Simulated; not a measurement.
Trial structure: SnF2 (intended: SMILES [F][Sn][F]), positions of Sn1 and F3 exchanged.

```xyz
3

Sn    -0.8475    -1.3913    -0.4358
F      0.7874     1.4305    -0.4224
F      0.0601    -0.0392     0.8582
```
Charge 0, spin multiplicity 1.

Problem. Where does a relaxation with CAM-B3LYP/def2-TZVP with def2 ECPs, restricted take it?

Solution. After 10 energy evaluations the energy has fallen by 5.76 eV and the intended bonds are there. Against the start: Newly counted as bonds: Sn1–F2 (3.26 → 1.93 Å). The end point (C2v): minimum.

Final geometry:
```xyz
3

Sn    -0.3858    -0.5815    -0.5100
F      0.5347     1.0729    -0.8954
F     -0.1489    -0.4914     1.4054
```

Bonds are judged by distance (1.2 times the sum of covalent radii, 1.32 for bridging hydrogen, 1.5 where pieces are held stiffly; atoms across a flat four-ring of two O, N, S or halogen bridges, and doubly bridged s-block atoms, are not joined).
